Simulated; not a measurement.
The numbers below are computed, except where a source is named.
All-electron atom: La XX in [Kr] 4d1 5p1 (not the ground configuration).

Level of theory: Dirac Kohn-Sham, AM05, spin-unpolarised, spherical densities, finite nucleus; open shells fill j = l - 1/2 first; Fermi nuclear charge, rms radius 4.855 fm (a radial shooting solver on a logarithmic mesh with Libxc functionals).

Energy parts (hartree):
total: -8339.5572
kinetic: 8934.4443
electron-nucleus: -19603.5239
Hartree: 2508.8989
exchange-correlation: -179.3767

Orbitals (lengths in bohr, moments of r in powers of bohr):
orbital  occ.  eigenvalue (hartree)  <1/r>  small-component weight
1s1/2       2             -1440.036  61.96                4.44e-02
2s1/2       2             -244.8648  14.59                9.61e-03
2p1/2       2             -232.1047  14.57                9.65e-03
2p3/2       4             -216.9331  13.25                9.09e-03
3s1/2       2             -66.14321  5.288                2.97e-03
3p1/2       2             -60.78491  5.206                2.91e-03
3p3/2       4             -57.77663  4.877                2.76e-03
3d3/2       4             -48.45001  4.748                2.64e-03
3d5/2       6             -47.79912  4.664                2.60e-03
4s1/2       2             -25.66197  2.351                1.06e-03
4p1/2       2             -23.58169  2.275                1.01e-03
4p3/2       4             -22.80012  2.174                9.71e-04
4d3/2       1             -19.33463  2.034                8.71e-04
4d5/2       0             -19.17774  2.010                8.61e-04
5p1/2       1             -12.39758  1.226                4.65e-04
5p3/2       0             -12.10816  1.186                4.51e-04

The highest occupied level is 5p1/2 at -337.36 eV. The configuration is held as typed, so some empty levels lie below it. The density falls to 0.001 e/bohr^3 at r = 2.05 bohr. Summed over all electrons, <r^2> = 7.122 bohr^2, which gives a Langevin (diamagnetic) susceptibility term of -5.64 x 10^-6 cm^3/mol. The electron density at the nucleus is 3.508e+05 e/bohr^3.

Run time: the run behind this took 0.13 s on one thread (processor not recorded).
